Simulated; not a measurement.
Reaction (formal exchange of groups at a Zn–C bond): `[CH3][Zn][CH]=N` + `C[CH2][GeH3]` → `[CH3][Zn][CH2][CH2][GeH3]` + `C=N`

Program: an electronic-structure code. Geometries: PBE0-D4/def2-TZVP. ΔE: electronic, gas phase. CCSD(T)/CBS is the MP2 limit (def2-TZVPP, def2-QZVPP) plus CCSD(T) − MP2 in def2-TZVPP, frozen cores. This one scheme is used for every species. Functionals use def2-TZVPP. B3LYP here is the variant with VWN-RPA as its local correlation; programs differ in this. For Ge outer-core shells are correlated without core-valence functions, which leaves a few kJ/mol of doubt a bond. Scalar relativity is left out up to krypton. One conformer a species, not always the lowest.

`[CH3][Zn][CH]=N`:

```xyz
9

C    -1.748    0.484   -0.850
Zn   -0.168    0.050    0.188
C     1.469   -0.401    1.184
N     2.600   -0.729    0.696
H    -2.529   -0.266   -0.703
H    -1.518    0.526   -1.918
H    -2.152    1.456   -0.555
H     1.458   -0.382    2.283
H     2.588   -0.740   -0.326
```

`C[CH2][GeH3]`:

Z-matrix (Å, degrees):
```
C
C 1 1.522
H 1 1.094 2 111.5
H 1 1.093 2 111.5 3 -120.0
H 1 1.093 2 111.5 3 120.0
Ge 2 1.960 1 113.0 3 180.0
H 2 1.093 1 110.8 3 -59.1
H 2 1.093 1 110.8 3 59.0
H 6 1.541 2 110.0 1 -59.6
H 6 1.541 2 110.0 1 59.6
H 6 1.540 2 111.1 1 -180.0
```

`[CH3][Zn][CH2][CH2][GeH3]`:

Cartesian coordinates in Å:
```
C -0.760 1.317 -2.668
Zn 0.047 1.031 -0.924
C 0.898 0.781 0.828
C 1.086 -0.673 1.268
Ge -0.621 -1.626 1.344
H -1.846 1.202 -2.616
H -0.546 2.319 -3.048
H -0.383 0.595 -3.397
H 0.296 1.321 1.568
H 1.866 1.297 0.807
H 1.563 -0.747 2.252
H 1.729 -1.222 0.574
H -1.294 -1.507 -0.047
H -0.471 -3.119 1.689
H -1.564 -0.969 2.370
```

`C=N`:

Cartesian coordinates in Å:
```
C -0.129 -0.290 -0.227
N 0.188 0.201 0.890
H -0.076 0.243 -1.184
H -0.487 -1.320 -0.267
H 0.504 1.166 0.788
```

```json
{"level": "r2SCAN", "ΔE (kJ/mol)": "7.2"}
{"level": "PBE0", "ΔE (kJ/mol)": "7.7"}
{"level": "B3LYP", "ΔE (kJ/mol)": "12.5"}
{"level": "HF/def2-TZVPP", "ΔE (kJ/mol)": "13.9"}
{"level": "SCS-MP2/def2-TZVPP", "ΔE (kJ/mol)": "2.3"}
{"level": "HF/def2-QZVPP", "ΔE (kJ/mol)": "14.4"}
{"level": "HF/CBS(def2)", "ΔE (kJ/mol)": "14.5"}
{"level": "MP2/CBS(def2)", "ΔE (kJ/mol)": "-2.2"}
```

(1) What does CCSD(T)/CBS give? (Best estimate.)

Largest T1 diagnostic among the species: 0.015.

Results:

(1) Computed: +1.0 kJ/mol. The listed levels differ from it by 6.2, 6.7, 11.5, 12.9, 1.3, 13.4, 13.5, -3.2 kJ/mol.

In def2-TZVPP, CCSD(T) changes the Hartree–Fock value by −11.9 kJ/mol (the triples alone add −1.2 kJ/mol) and MP2 changes it by −15.1 kJ/mol. The D4 term adds −6.0 kJ/mol with B3LYP and −3.5 kJ/mol with PBE0; it sums over pairs of atoms, weighted by their polarisabilities, and B3LYP, whose exchange is more repulsive, gets the larger term.

CCSD(T)/CBS has its own doubt, a few kJ/mol and more with outer-core shells, so smaller differences from it don't rank the levels.

Wall-clock times of runs on species here (5 to 15 atoms): PBE0-D4/def2-TZVPP single point (4 runs), 0.8 to 5.5 s each on 2 to 4 threads, plus one NVIDIA H100 GPU for one of the runs; PBE0-D4/def2-TZVP relaxation (4 runs), 8.5 to 27 s each on 2 to 4 threads, plus one NVIDIA H100 GPU for one of the runs; CCSD(T)/def2-QZVPP single point (2 runs), 21 to 23 s each on 2 threads, plus one NVIDIA H100 GPU for one of the runs; CCSD(T)/def2-TZVPP single point (2 runs), 2.5 to 76 s each on 2 to 4 threads; PBE0-D4/def2-TZVP vibrational analysis (3 runs), 11 s to 3.3 min each on 2 to 4 threads, plus one NVIDIA H100 GPU for one of the runs. They ran on AMD EPYC 7R13 or Arm Neoverse V2 (where recorded). Some hosts and some GPUs were shared, so the times are rough. The program was a development build.
